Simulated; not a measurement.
**MP2, SCS-MP2 and SOS-MP2 from spin components**

System: silole (C$_{4}$H$_{6}$Si), singlet, geometry from GFN2-xTB. Level: MP2/6-31G*. Sums are taken with unrounded values, so a last digit can differ.

The input:
Input:
```yaml
crystal:
  periodic: [false, false, false]
  atoms:
    - {symbol: C, position_ang: [-1.20638586, 0.78574789, -0.41109095]}
    - {symbol: C, position_ang: [0.02710569, 1.29088450, -0.29376265]}
    - {symbol: Si, position_ang: [1.21355663, -0.07286224, 0.24738050]}
    - {symbol: C, position_ang: [-0.23813991, -1.27821395, 0.25074385]}
    - {symbol: C, position_ang: [-1.35277056, -0.63209551, -0.11058672]}
    - {symbol: H, position_ang: [-2.07420278, 1.35899959, -0.70866783]}
    - {symbol: H, position_ang: [0.24603893, 2.32689193, -0.49207049]}
    - {symbol: H, position_ang: [1.78955600, 0.14895981, 1.57457124]}
    - {symbol: H, position_ang: [2.23200545, -0.39041535, -0.75478595]}
    - {symbol: H, position_ang: [-0.23451069, -2.32758409, 0.49442049]}
    - {symbol: H, position_ang: [-2.32753594, -1.09471811, -0.18861565]}
basis:
  gaussian:
    orbitals: 6-31G*
magnetization: {spin_polarized: false}
correlation: {method: mp2}
```

It gave an SCF energy of -443.837011 Eh, a same-spin correlation energy of -0.141926 Eh and an opposite-spin one of -0.436604 Eh.

**Question.** Work out the MP2, SCS-MP2 (6/5 and 1/3) and SOS-MP2 (1.3 and 0) correlation and total energies.

**Answer.** MP2: -0.436604 + (-0.141926) = -0.578530 Eh, total -444.415541 Eh, as the program printed. SCS-MP2: 1.2 × (-0.436604) + (-0.141926)/3 = -0.571233 Eh, total -444.408245 Eh. SOS-MP2: 1.3 × (-0.436604) = -0.567585 Eh, total -444.404596 Eh. Opposite spins carry 75 % of the MP2 correlation; same-spin pairs are already kept apart by exchange.
